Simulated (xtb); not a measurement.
HF₂ (SMILES F.[F-]), charge -1, singlet, from a rough starting geometry; GFN2-xTB (xtb).

Here is a job for xtb.
```
$ xtb mol.xyz --gfn 2 --chrg -1 --opt vtight --json

# file mol.xyz
3

F     -0.02006227    -0.03126404    -1.10136536
H     -0.00608460    -0.02059591     0.00116412
F     -0.02829129    -0.02758575     1.11644655
```

Question: Predict the main parts of the log of this xtb run.

Answer: 
```
   ID    Z sym.   atoms
    1    9 F      1, 3
    2    1 H      2

           -------------------------------------------------
          |                Calculation Setup                |
           -------------------------------------------------

           -------------------------------------------------
          |                 G F N 2 - x T B                 |
           -------------------------------------------------

          ...................................................
          :                      SETUP                      :
          :.................................................:
          :  # basis functions                   9          :
          :  # atomic orbitals                   9          :
          :  # shells                            5          :
          :  # electrons                        16          :
          :  max. iterations                   250          :
          :  Hamiltonian                  GFN2-xTB          :
          :  restarted?                      false          :
          :  GBSA solvation                  false          :
          :  PC potential                    false          :
          :  electronic temp.          300.0000000     K    :
          :  accuracy                    1.0000000          :
          :  -> integral cutoff          0.2500000E+02      :
          :  -> integral neglect         0.1000000E-07      :
          :  -> SCF convergence          0.1000000E-05 Eh   :
          :  -> wf. convergence          0.1000000E-03 e    :
          :  Broyden damping             0.4000000          :
          :  net charge                         -1          :
          :  unpaired electrons                  0          :
          ...................................................

 iter      E             dE          RMSdq      gap      omega  full diag
   1    -10.2080955 -0.102081E+02  0.393E+00   19.91       0.0  T
   2    -10.2088575 -0.762059E-03  0.234E+00   19.74       1.0  T
   3    -10.2091357 -0.278170E-03  0.242E-01   19.62       1.0  T
   4    -10.2091413 -0.555178E-05  0.397E-02   19.67       1.5  T
   5    -10.2091413 -0.619293E-07  0.125E-02   19.67       4.6  T
   6    -10.2091413 -0.229162E-07  0.681E-04   19.67      84.8  T
   7    -10.2091413 -0.926708E-10  0.363E-05   19.67    1591.6  T

   *** convergence criteria satisfied after 7 iterations ***

         :::::::::::::::::::::::::::::::::::::::::::::::::::::
[...]
         :: total energy             -10.202540125182 Eh    ::
 * total energy  :   -10.2025401 Eh     change       -0.1080025E-11 Eh
 * total energy  :   -10.2030466 Eh     change       -0.5065192E-03 Eh
 * total energy  :   -10.2032661 Eh     change       -0.2194146E-03 Eh
 * total energy  :   -10.2032699 Eh     change       -0.3810225E-05 Eh
 * total energy  :   -10.2032709 Eh     change       -0.1001399E-05 Eh
 * total energy  :   -10.2032717 Eh     change       -0.7964559E-06 Eh
 * total energy  :   -10.2032721 Eh     change       -0.4348742E-06 Eh
 * total energy  :   -10.2032722 Eh     change       -0.1106948E-06 Eh
 * total energy  :   -10.2032722 Eh     change       -0.1133168E-07 Eh
   *** GEOMETRY OPTIMIZATION CONVERGED AFTER 9 ITERATIONS ***
         :: total energy             -10.203272223879 Eh    ::
[...]
         5        2.0000           -0.1714464              -4.6653
         6        2.0000           -0.1686017              -4.5879
         7        2.0000           -0.1686017              -4.5879
         8        2.0000           -0.1591623              -4.3310 (HOMO)
         9                          0.4818109              13.1107 (LUMO)
      -------------------------------------------------------------
                  HL-Gap            0.6409733 Eh           17.4418 eV
             Fermi-level            0.1613243 Eh            4.3899 eV

     #   Z          covCN         q      C6AA      α(0)
     1   9 F        0.650    -0.699    17.955     5.001
     2   1 H        1.299     0.397     0.478     1.079
     3   9 F        0.650    -0.699    17.955     5.001

 Mol. C6AA /au·bohr⁶  :         83.503477
 Mol. C8AA /au·bohr⁸  :       1395.868458
 Mol. α(0) /au        :         11.081121

Wiberg/Mayer (AO) data.
largest (>0.10) Wiberg bond orders for each atom

 ---------------------------------------------------------------------------
     #   Z sym  total        # sym  WBO       # sym  WBO       # sym  WBO
 ---------------------------------------------------------------------------
     1   9 F    0.512 --     2 H    0.421
     2   1 H    0.842 --     3 F    0.421     1 F    0.421
     3   9 F    0.512 --     2 H    0.421
 ---------------------------------------------------------------------------

Topologies differ in total number of bonds
Writing topology from bond orders to xtbtopo.mol

molecular dipole:
                 x           y           z       tot (Debye)
 q only:        0.034       0.050      -0.010
   full:        0.034       0.050      -0.010       0.157
molecular quadrupole (traceless):
                xx          xy          yy          xz          yz          zz
 q only:        3.246      -0.003       3.244       0.037      -0.015      -6.491
  q+dip:        3.665      -0.003       3.663       0.041      -0.017      -7.328
   full:        3.642      -0.003       3.640       0.041      -0.017      -7.282

optimized geometry written to: xtbopt.xyz

           -------------------------------------------------
          | TOTAL ENERGY              -10.203272223879 Eh   |
          | GRADIENT NORM               0.000009443500 Eh/α |
          | HOMO-LUMO GAP              17.441770811234 eV   |
           -------------------------------------------------

normal termination of xtb
```
